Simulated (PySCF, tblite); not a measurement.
Isomers of C5H6F2O. All values are computed: GFN2-xTB (tblite) harmonic vibrations without scaling, gas phase. The method is semi-empirical: single wavenumbers can be off by several per cent or more. One conformer each.

Electronic energies: PBE0/pcSseg-1 single points on the GFN2-xTB geometries (PySCF, gas phase).

```csv
SMILES,"electronic energy, lowest = 0 (kJ/mol)"
C[C@@H]1C[C@@]1(F)C(=O)F,37.6
FC1=C[C@@H](F)CCO1,49.9
C=C(F)/C(F)=C\OC,193.1
C/C(F)=C(\C)C(=O)F,0.0
C=COC(=C)C(F)F,174.4
C=C(C=O)[C@H](F)CF,104.2
F[C@@H]1C[C@]12CO[C@H]2F,180.1
```

**Question.** How do GFN2-xTB zero-point energies change the relative energies?

**Answer.** 
```json
{"SMILES": "C/C(F)=C(\\C)C(=O)F", "ZPE (kJ/mol)": "262.3", "of it from modes above 1550 cm⁻¹": "129.6", "electronic (kJ/mol)": "0.0", "with ZPE, lowest = 0 (kJ/mol)": "0.0", "lowest mode (cm⁻¹)": "44", "rings": "0"}
{"SMILES": "C[C@@H]1C[C@@]1(F)C(=O)F", "ZPE (kJ/mol)": "265.2", "of it from modes above 1550 cm⁻¹": "121.2", "electronic (kJ/mol)": "37.6", "with ZPE, lowest = 0 (kJ/mol)": "40.6", "lowest mode (cm⁻¹)": "71", "rings": "1"}
{"SMILES": "FC1=C[C@@H](F)CCO1", "ZPE (kJ/mol)": "271.3", "of it from modes above 1550 cm⁻¹": "118.1", "electronic (kJ/mol)": "49.9", "with ZPE, lowest = 0 (kJ/mol)": "59.0", "lowest mode (cm⁻¹)": "104", "rings": "1"}
{"SMILES": "C=C(C=O)[C@H](F)CF", "ZPE (kJ/mol)": "260.4", "of it from modes above 1550 cm⁻¹": "127.5", "electronic (kJ/mol)": "104.2", "with ZPE, lowest = 0 (kJ/mol)": "102.4", "lowest mode (cm⁻¹)": "44", "rings": "0"}
{"SMILES": "C=COC(=C)C(F)F", "ZPE (kJ/mol)": "259.8", "of it from modes above 1550 cm⁻¹": "131.5", "electronic (kJ/mol)": "174.4", "with ZPE, lowest = 0 (kJ/mol)": "171.9", "lowest mode (cm⁻¹)": "59", "rings": "0"}
{"SMILES": "F[C@@H]1C[C@]12CO[C@H]2F", "ZPE (kJ/mol)": "268.1", "of it from modes above 1550 cm⁻¹": "108.1", "electronic (kJ/mol)": "180.1", "with ZPE, lowest = 0 (kJ/mol)": "185.9", "lowest mode (cm⁻¹)": "93", "rings": "2"}
{"SMILES": "C=C(F)/C(F)=C\\OC", "ZPE (kJ/mol)": "258.9", "of it from modes above 1550 cm⁻¹": "129.4", "electronic (kJ/mol)": "193.1", "with ZPE, lowest = 0 (kJ/mol)": "189.8", "lowest mode (cm⁻¹)": "53", "rings": "0"}
```

The zero-point energies span 12.4 kJ/mol, from `C=C(F)/C(F)=C\OC` to `FC1=C[C@@H](F)CCO1`. The order is unchanged.

**Question.** And how do the electronic energies of GFN2-xTB itself compare?

**Answer.** `C/C(F)=C(\C)C(=O)F` 27.5; `C[C@@H]1C[C@@]1(F)C(=O)F` 47.5; `FC1=C[C@@H](F)CCO1` 0.0; `C=C(C=O)[C@H](F)CF` 129.0; `C=COC(=C)C(F)F` 144.9; `F[C@@H]1C[C@]12CO[C@H]2F` 104.7; `C=C(F)/C(F)=C\OC` 140.1 kJ/mol, lowest = 0. Against the energies above, taken from the same isomer `C/C(F)=C(\C)C(=O)F`, the largest difference is 102.9 kJ/mol.

**Question.** What do entropy and thermal enthalpy add at 298.15 K and 1 bar (rigid rotor, harmonic oscillator, one conformer each)?

**Answer.** 
| SMILES | point group | symmetry number | S (J/(mol K)) | H − H(0) (kJ/mol) | ZPE + H − H(0) − TS (kJ/mol) |
| --- | --- | --- | --- | --- | --- |
| C[C@@H]1C[C@@]1(F)C(=O)F | C1 | 1 | 369.3 | 23.76 | 178.9 |
| FC1=C[C@@H](F)CCO1 | C1 | 1 | 346.0 | 20.67 | 188.8 |
| C=C(C=O)[C@H](F)CF | C1 | 1 | 383.3 | 24.84 | 171.0 |
| C=COC(=C)C(F)F | C1 | 1 | 379.9 | 24.67 | 171.2 |
| F[C@@H]1C[C@]12CO[C@H]2F | C1 | 1 | 351.7 | 21.21 | 184.4 |
| C=C(F)/C(F)=C\OC | Cs | 1 | 392.3 | 26.01 | 168.0 |

Not tabulated: `C/C(F)=C(\C)C(=O)F` (point group not settled).

Wall time of the runs with 14 atoms in the input, where recorded: PBE0/pcSseg-1 NMR shielding in PySCF (7 runs), 14 to 49 s each. They ran on one thread of Arm Neoverse N1 (where recorded). The times give a sense of scale. Some hosts were shared with other jobs.
